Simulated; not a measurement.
`NB(F)Cl` + `OC=S` → `NB(Cl)OC=S` + H–F  (ligand exchange at a B–F bond)

Gas-phase electronic energies from the program, PBE0-D4/def2-TZVP geometries. CCSD(T)/CBS is the MP2 limit (def2-TZVPP, def2-QZVPP) plus CCSD(T) − MP2 in def2-TZVPP, frozen cores. This one scheme is used for every species. Functionals use def2-TZVPP. Each species was taken in one conformer, which may not be the lowest.

CCSD(T)/CBS gives +5.7 kcal/mol.

Another level gave +8.2 kcal/mol. Which?
A. SCS-MP2/def2-TZVPP
B. r2SCAN/def2-TZVPP
C. BLYP/def2-TZVPP
D. B2PLYP/def2-TZVPP

D. B2PLYP 8.2, BLYP 10.6, SCS-MP2/def2-TZVPP 6.5, r2SCAN 9.2 kcal/mol.

Largest T1 diagnostic among the species: 0.018.

In def2-TZVPP, CCSD(T) changes the Hartree–Fock value by −3.6 kcal/mol (the triples alone add −0.6 kcal/mol) and MP2 changes it by −4.6 kcal/mol. At CCSD(T), def2-SVP lies +2.7 kcal/mol from the extrapolated value and def2-TZVPP +0.7 kcal/mol. From BLYP to BHLYP (50 % exact exchange), in def2-TZVPP and without D4, ΔE moves by −1.5 kcal/mol.

CCSD(T)/CBS has its own doubt, a few kJ/mol and more with outer-core shells, so smaller differences from it don't rank the levels.

Wall times of runs on species here (2 to 9 atoms): PBE0-D4/def2-TZVPP single point (4 runs), 0.15 to 2.6 s each; PBE0-D4/def2-TZVP vibrational analysis (4 runs), 1.2 to 89 s each. They ran on 2 to 4 threads of Intel Xeon 6975P-C or Intel Xeon Platinum 8259CL (where recorded). Some hosts were shared, so the times are rough. The program was a development build.
